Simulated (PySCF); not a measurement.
Several structures and their simulated spectra, in scrambled order.

A. `C(C1=PC=C(C)C=P1)#N`
B. `CCC/C(F)=C(/C)F`
C. SMILES C(#CC)[SiH2]C/C=C/Cl

Spectrum 1. 1H NMR (400 MHz, computed): δ 2.55 (m, 2H), 2.19 (m, 3H), 1.58 (m, 2H), 1.01 (t, 3H). 13C{1H} NMR (computed): δ 159.3 (C), 159.1 (C), 32.2 (CH2), 22.5 (CH2), 14.8 (CH3), 14.3 (CH3).

Spectrum 2. 1H NMR (400 MHz, computed): δ 6.01 (m, 1H), 6.01 (m, 1H), 4.40 (t, 2H), 2.10 (s, 3H), 1.73 (m, 2H). 13C{1H} NMR (computed): δ 137.0 (CH), 129.0 (CH), 116.2 (C), 80.4 (C), 21.0 (CH2), 6.0 (CH3).

Spectrum 3. 1H NMR (400 MHz, computed): δ 9.28 (m, 2H), 2.83 (s, 3H). 13C{1H} NMR (computed): δ 174.1 (C), 163.7 (CH), 147.2 (C), 125.7 (C), 31.5 (CH3).

[PySCF: GIAO PBE0/pcSseg-1 shieldings; GFN2-xTB geometry; no solvent; one conformer; non-relativistic; one averaged value for each set of equivalent atoms]

Shifts are taken against calculated references (same method and geometry level): 1H (31.72 ppm) and 13C (186.93 ppm) vs TMS. Splittings of carbon signals by F and P are missing where no couplings were computed. Where no couplings were computed, multiplicities follow the n + 1 count of equivalent neighbours, and m marks all less simple cases (inequivalent or close neighbours, rings, F or P nearby). Shifts are as computed. Against solution values, carbons near 30 ppm lie about +3 ppm off and those near 130 ppm about +5 ppm; carbons on Cl a further +6 ppm. Of 1211 compounds with measured shifts, 218 miss one by over three times the rms of a fit or turn the order of signals round; such compounds aren't used in these exercises. Carbons bonded to Cl come out too deshielded.

Match each spectrum to its structure.

## Answers

1–B, 2–C, 3–A.

- Spectrum 1 (B): 6 13C signals; δC 159.3 is a fully substituted alkene carbon; δC 159.1 is a fully substituted alkene carbon.
- Spectrum 2 (C): 6 13C signals; δC 137.0 is an alkene CH; δC 129.0 is an alkene CH.
- Spectrum 3 (A): 5 13C signals; δC 125.7 is a nitrile carbon; δC 31.5 is a methyl carbon on an aromatic ring.

Timing: 3 timed runs behind this (PBE0/pcSseg-1 NMR shielding; inputs of 14 to 18 atoms) took 30 s to 1.9 min of wall time each, on one thread of various Arm Neoverse and Intel Xeon processors. The hosts were shared with other jobs.
